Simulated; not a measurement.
The gradient vanishes at this geometry of [SnCl4]+ (point group D2d).

```xyz
5

Cl    -1.8690    -0.8374    -1.1054
Sn     0.0002    -0.0001    -0.0003
Cl    -0.3162     2.2949     0.2211
Cl     2.0137    -0.3011    -1.1277
Cl     0.1714    -1.1562     2.0122
```
Charge +1, spin multiplicity 2.

Question: A frequency calculation with PBE/def2-TZVP with def2 ECPs, unrestricted follows. What does it show?

Answer: Minimum. Harmonic wavenumbers (cm⁻¹): 46, 50, 50, 66, 86, 312, 324, 325, 330. No other multiplicity that converged ends lower. At this point <S²> = 0.75. Spin–orbit coupling is left out, which matters for heavy atoms.
